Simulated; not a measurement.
Born–Oppenheimer molecular dynamics of BClFH2N (6 atoms, charge 0, multiplicity 1). It starts from a relaxed structure.

The calculation used RKS PBE0-D4/def2-SVP.

| Quantity | Value |
| --- | --- |
| ensemble | NVT, Nosé–Hoover chain |
| time step | 0.5 fs |
| steps asked | 250 |
| set temperature | 400 K |
| thermostat | time constant 20 fs, chain length 1 |
| seed | 555159 |

First frame:

```xyz
6
Properties=species:S:1:pos:R:3
B 0.052 -0.044 -0.063
F -0.023 -0.576 1.151
N 1.261 -0.006 -0.748
H 2.114 -0.379 -0.350
H 1.355 0.390 -1.671
Cl -1.425 0.614 -0.784
```

(1) What does the run give?

(2) What happens to the structure?

(3) How do temperature and energy run in time?

## Answers

(1) All steps were run.

```yaml
steps_done: 250
time_covered: 125 fs
mean_temperature_over_the_second_half: 430 K
spread_of_the_potential_energy_over_the_second_half: 20.0 meV per atom
mean_potential_energy_of_the_second_half_above_the_start: 38.9 meV per atom
```

The conserved energy stayed within 2.2 meV per atom of its start (net change 0.054 meV per atom), so the integration is sound. A run of 0.12 ps of so small a system gives no equilibrium averages.

(2) The same pairs are bonded in the first frame and the last. Pairs count as bonded within 1.25 times the sum of covalent radii (0.12 Å more for H–H). The details hang on the random start.

(3) 
```csv
time (fs),T (K),potential energy less start (eV),conserved less start (meV/atom)
0,400,0.000,0.00
11,71,0.188,0.78
22,424,0.044,0.01
33,307,0.234,1.05
44,419,0.310,0.91
55,760,0.288,0.71
66,591,0.455,1.96
77,599,0.348,0.82
88,471,0.261,0.72
99,301,0.192,0.61
110,130,0.196,0.70
121,317,0.049,0.05
```

The run took 3.5 min on 2 threads of Arm Neoverse V2, on a shared host, peak memory 0.13 GiB.
